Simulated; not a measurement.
All-electron atom: Cr2+ in [Ar] 3d4.

All-electron calculation, scalar-relativistic Kohn-Sham, LDA (Slater exchange, Perdew-Wang correlation), spin-unpolarised, spherical densities, finite nucleus; Fermi nuclear charge, rms radius 3.6452 fm. Program: a radial shooting solver on a logarithmic mesh with Libxc functionals.

Energy parts (Ry):
total: -2095.23154
kinetic: 2115.44390
electron-nucleus: -4970.55980
Hartree: 851.84124
exchange-correlation: -91.95689

Orbitals (lengths in bohr, moments of r in powers of bohr; r(max) is where P^2 peaks):
orbital  occ.  eigenvalue (Ry)   r(max)
1s          2        -432.7667  0.04169
2s          2        -50.49559   0.2440
2p          6        -42.76450   0.1977
3s          2         -6.96686   0.7761
3p          6         -4.88347   0.7953
3d          4         -1.70105   0.8149

The highest occupied level is 3d at -23.144 eV. For comparison, the ionisation energy in NIST's Atomic Spectra Database is 30.96 eV (measured). In exact Kohn-Sham theory the highest level is minus the ionisation energy, but local and semilocal functionals leave it too shallow, through self-interaction and a potential that decays too fast; potentials with the right tail come closer. Summed over all electrons, <r^2> = 16.79 bohr^2, which gives a Langevin (diamagnetic) susceptibility term of -13.3 x 10^-6 cm^3/mol. The density falls to 0.001 e/bohr^3 at r = 3.13 bohr. The electron density at the nucleus is 1.144e+04 e/bohr^3 (large components only).

Beside tabulated values, note that spin-unpolarised runs miss the spin-polarisation part of the exchange energy of open shells.

Timing: the calculation behind this took 0.06 s of wall time on one thread (processor not recorded).
